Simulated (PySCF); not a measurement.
Start geometry of (HCd-mu-OMe)2, C2H8Cd2O2 from GFN2-xTB (Å):
```
atom  x, y, z in Å
Cd1    0.523   -1.556    1.219
H2     0.595   -1.223    2.780
O3    -1.353   -1.202   -0.126
C4    -1.910   -0.070    0.340
Cd5   -0.103   -0.653   -1.889
H6    -0.459    0.353   -3.101
O7     1.631   -0.596   -0.457
C8     1.938    0.760   -0.152
H9    -2.091    0.730   -0.369
H10   -3.040   -0.392    0.645
H11   -1.579    0.382    1.278
H12    2.992    0.914   -0.203
H13    1.506    1.038    0.874
H14    1.332    1.470   -0.796
```

What comes out of this run: PySCF 2.14.0, PBE0-D3(BJ)/def2-SVP geometry optimisation, gas phase, def2 core potentials past Kr?

```
atom  x, y, z in Å
Cd1    0.4000   -0.4550    1.5812
H2     0.8339   -0.9250    3.1209
O3    -1.2613   -0.3653    0.2141
C4    -2.5789   -0.7495    0.4607
Cd5   -0.4105    0.4757   -1.5810
H6    -0.8334    0.9141   -3.1324
O7     1.2412    0.4248   -0.2027
C8     2.5785    0.7343   -0.4478
H9    -3.2348   -0.5364   -0.4038
H10   -2.6665   -1.8342    0.6685
H11   -3.0139   -0.2171    1.3292
H12    3.1947   -0.1683   -0.6330
H13    3.0395    1.2712    0.4033
H14    2.6920    1.3868   -1.3338
```

The energy falls by 159.7 kJ/mol over 23 energy and gradient evaluations, the largest force component goes from 0.0966 to 1.5e-04 Eh/bohr, and the atoms move by 1.203 Å rms after alignment. The bond that changes most is Cd1–O3 (ends: cadmium bonded to 2 O and H; oxygen bonded to C and 2 Cd), which shortens by 0.182 Å. Bonds longer at the end by more than 0.005 Å: 6 of 14; shorter: 8. Among the angles that change most is Cd1–O3–C4, from 105.1° to 127.2°. Among the dihedrals that turn most is O3–Cd1–O7–C8, from 102° to -174°. Rotational constants go from 1869, 710.4, 600.4 to 1702, 737.3, 517.9 MHz. The orientation of the end geometry is arbitrary; only internal coordinates are fixed.

The run used 158 basis functions and 156 SCF cycles in all.

Stationary, but not proved a minimum.

The PBE0-D3(BJ)/def2-SVP geometry optimisation behind this (14 atoms in its input) took 5.9 min on one thread of Arm Neoverse V1, with a peak memory of 0.62 GiB. The host was shared with other jobs.
